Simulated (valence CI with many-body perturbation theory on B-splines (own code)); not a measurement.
**From CI to CI+MBPT in No LXXXII**

Calculated by relativistic CI+MBPT: three valence electrons over a frozen Dirac-Fock core [Ar], a basis of 9 s, 9 p, 10 d, 8 f, 5 g, 3 h, 1 i functions for each j, with the one-electron correlation potential Σ1, the two-electron term Σ2, the three-electron term Σ3, Breit, model QED; selected CI, second order for the rest (own B-spline code, finite nucleus).

No measured spectrum was set against this ion. As an estimate, large intervals hold to a few tenths of a per cent, small ones and those within an open d or f shell to about a per cent. The list stops below the first excitations out of the core. Only levels of the ground parity were solved; by the run's estimate the other parity begins above the list, which can be wrong where configurations are misplaced.

Each rung adds one term. CI alone is the Dirac-Coulomb CI over the frozen core; QED comes last and gives the full result, which names the levels. Energies are above (3d3/2^3) J=3/2 on the same rung, in eV.

Levels are named by their leading jj configuration (3d3/2^4 stands for four electrons in 3d with j = 3/2), which in mixed levels can hold well under half, so a name can repeat and another be missing.

```tsv
Level	CI alone	Σ1	Σ2	Σ3	Breit	QED	Full
(3d3/2^2 3d5/2) J=5/2	323.15	+0.745	+0.789	+0.008	-6.475	+0.761	318.97
(3d3/2^2 3d5/2) J=3/2	331.34	+0.746	+0.507	+0.128	-5.579	+0.759	327.90
(3d3/2^2 3d5/2) J=9/2	339.59	+0.748	+0.787	-0.011	-11.156	+0.760	330.72
(3d3/2^2 3d5/2) J=7/2	340.78	+0.750	+0.589	+0.005	-9.600	+0.762	333.29
(3d3/2^2 3d5/2) J=1/2	340.26	+0.748	+0.259	+0.170	-6.307	+0.760	335.89
```

The middle columns are the shifts that each term adds.

Q: How does the ionisation energy move along the ladder, and which term matters most?

A: CI alone 11413, + Σ1 11416, + Σ2 11422, + Σ3 11423, + Breit 11406, + QED 11407 eV. The largest step is Breit, -16 eV. NIST lists 11410 ± 160 eV (theoretical).

The calculation behind this took 34 s on one thread of Arm Neoverse V1. The host was shared, so the time is rough.
